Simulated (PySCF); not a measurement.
Here is a job for PySCF.
```python
from pyscf import gto, scf, ci

mol = gto.Mole()
mol.atom = '''
    C    -0.87672670    0.24345342    1.51819403
    C    -0.55370175    0.14503550    0.02301938
    C    -1.51751436   -0.81736050   -0.66854879
    C    -0.62795616    1.53304407   -0.62312062
    C     0.86734031   -0.37620254   -0.12580056
    O     1.77006440    0.42386387    0.46090879
    O     1.18995166   -1.38384948   -0.69516848
    H    -0.18253916    0.91720958    2.01363029
    H    -1.88755873    0.62177436    1.65096005
    H    -0.80942748   -0.73541171    1.98815157
    H    -2.53869621   -0.45806602   -0.57080376
    H    -1.44749951   -1.80722078   -0.22507995
    H    -1.27334851   -0.90444702   -1.72410032
    H     0.06775485    2.21469776   -0.14079788
    H    -0.38309839    1.47461697   -1.68151429
    H    -1.63501299    1.93093519   -0.52285011
    H     2.66064960    0.05797695    0.34402125
'''
mol.basis = 'sto-3g'
mol.verbose = 4
mol.build()

mf = scf.RHF(mol)
mf.kernel()

myci = ci.CISD(mf)
myci.kernel()
print('E(CISD) = %.10f' % myci.e_tot)
mf.analyze()
```

What does this run give for the total energy, nuclear repulsion energy, SCF-reference HOMO energy, number of basis functions, SCF-reference HOMO-LUMO gap, SCF-reference dipole moment?


| Quantity | Value |
|---|---|
| total energy | -340.9207 Eh |
| nuclear repulsion energy | 330.8872 Eh |
| SCF-reference HOMO energy | -8.96 eV |
| number of basis functions | 45 |
| SCF-reference HOMO-LUMO gap | 17.76 eV |
| SCF-reference dipole moment | 0.96 D |
